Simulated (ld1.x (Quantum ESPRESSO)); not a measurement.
Building the TM potential for Nd (Z = 60) (PBE, scalar-relativistic).

| Item | Value |
| --- | --- |
| Element | neodymium (Nd) |
| Generator | ld1.x (Quantum ESPRESSO) 7.5 |
| Type | norm-conserving Troullier–Martins (Kleinman–Bylander form) |
| Functional | PBE |
| Relativity | scalar-relativistic |
| Frozen core | [Xe] |
| Valence charge | 6 |
| Reference configuration | 4f4 5d0 6s2 6p0 |
| Partial waves | 6s (bound): rc 3.15 bohr; 6p (bound, empty): rc 4.15 bohr; 5d (bound, empty): rc 3.40 bohr; 4f (bound): rc 1.50 bohr |
| Local potential | all-electron potential smoothed inside 1.30 bohr (lloc = -1) |
| Core correction | none |

All-electron outer shells of the reference configuration (PBE, scalar-relativistic, ld1.x):

| shell | level (eV) | outermost node (bohr) | outermost maximum (bohr) |
| --- | --- | --- | --- |
| 5s | -40.46 | 0.72 | 1.32 |
| 5p | -22.09 | 0.77 | 1.50 |
| 6s | -3.50 | 1.77 | 3.78 |
| 5d | -1.92 | 0.88 | 2.24 |
| 4f | -1.75 | – | 0.67 |
| 6p | -1.23 | 2.14 | 5.04 |

Calculated quality:

| Property | Result |
| --- | --- |
| Cutoffs needed | 160 Ry and 230 Ry (the cutoffs (Ry, on a coarse ladder) from which the occupation-weighted sum of valence levels, in a spherical-Bessel basis at the reference potential, stays within 10 and 1 mRy of its value at 400 Ry) |
| Ghost test | ghost states, extra bound levels that the all-electron valence spectrum of the same l lacks: s at -219.8 eV, p at -115.3 eV, s at -25.1 eV; a true bound ghost makes a file unfit for plane-wave use (spherical-Bessel basis up to 400 Ry, 20 bohr box) |
| Largest excitation error | -4337 meV (all-electron minus pseudo) for 4f2 5d0 6s0 6p0, out of 7 test configurations |

Generation and tests took about 2.2 s on one core of a shared server CPU.
